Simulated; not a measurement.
All-electron atom: Fr IV in [Hg] 6p4 (the NIST ground configuration). Method: Dirac Kohn-Sham, PBE, spin-unpolarised, spherical densities, finite nucleus; open shells fill j = l - 1/2 first; Fermi nuclear charge, rms radius 5.6951 fm; computed with a radial shooting solver on a logarithmic mesh with Libxc functionals.

Normalised radial functions P(r) = r R(r) (large component), r in bohr:

r,5p1/2,5d3/2,6p1/2
0.001217,0.0214,0.0001,0.0084
0.001905,0.0336,0.0002,0.0132
0.002957,0.0536,0.0005,0.0211
0.004629,0.0876,0.0015,0.0345
0.007245,0.1435,0.0044,0.0565
0.01134,0.2272,0.0128,0.0895
0.01775,0.3270,0.0362,0.1287
0.02756,0.3784,0.0931,0.1487
0.04313,0.2439,0.2116,0.0953
0.06751,-0.1732,0.3732,-0.0693
0.1057,-0.5281,0.3997,-0.2070
0.1641,-0.0843,0.0136,-0.0262
0.2568,0.7374,-0.5625,0.2883
0.4019,0.0900,-0.3109,-0.0112
0.6291,-1.2358,0.7523,-0.4474
0.9768,-1.0233,1.1228,0.0896
1.529,-0.2421,0.5634,0.8112
2.393,-0.0145,0.1071,0.6364
3.745,-0.0001,0.0056,0.1601
5.815,0.0000,0.0000,0.0103

5p1/2: eigenvalue -196.99 eV, 3 radial nodes at r = 0.0576, 0.171, 0.413 bohr, <r> = 0.789 bohr, 90 % of the charge inside 1.13 bohr. 5d3/2: eigenvalue -87.453 eV, 2 radial nodes at r = 0.166, 0.463 bohr, <r> = 1.01 bohr, 90 % of the charge inside 1.49 bohr. 6p1/2: eigenvalue -40.494 eV, 4 radial nodes at r = 0.0574, 0.169, 0.399, 0.934 bohr, <r> = 1.93 bohr, 90 % of the charge inside 2.77 bohr.

Time and hardware: the run behind this took 0.09 s of wall time on one thread (processor not recorded).
